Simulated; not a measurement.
Q: The mean radii <r> (bohr) of the occupied orbitals of an atom or ion are listed with their occupations. Method: Dirac Kohn-Sham, relativistic LDA (MacDonald-Vosko exchange, VWN5 correlation), spin-unpolarised, spherical densities, finite nucleus; Fermi nuclear charge, rms radius of each element as measured or else 0.836 A^(1/3) + 0.57 fm; computed with a radial shooting solver on a logarithmic mesh with Libxc functionals.

orbital  occ.      <r>
1s1/2       2  0.01441
2s1/2       2  0.05971
2p1/2       2  0.04853
2p3/2       4  0.05828
3s1/2       2   0.1550
3p1/2       2   0.1457
3p3/2       4   0.1633
3d3/2       4   0.1409
3d5/2       6   0.1461
4s1/2       2   0.3357
4p1/2       2   0.3339
4p3/2       4   0.3677
4d3/2       4   0.3633
4d5/2       6   0.3733
4f5/2       6   0.3585
4f7/2       8   0.3631

Name the element and its charge. Open shells, if any, fill j = l - 1/2 first.

A: Z = 89, actinium, charge +29: Ac29+ in [Kr] 4d10 4f14. The 1s radius gives Z: for a bare nucleus <r> = (2 gamma + 1)/(2Z) with gamma = sqrt(1 - (Z/c)^2), 0.01416 bohr for Z = 89, and screening makes it slightly larger (0.01441 here). The occupations add up to 60, and the charge is Z minus that.

The calculation behind this took 0.11 s of wall time on one thread (processor not recorded).
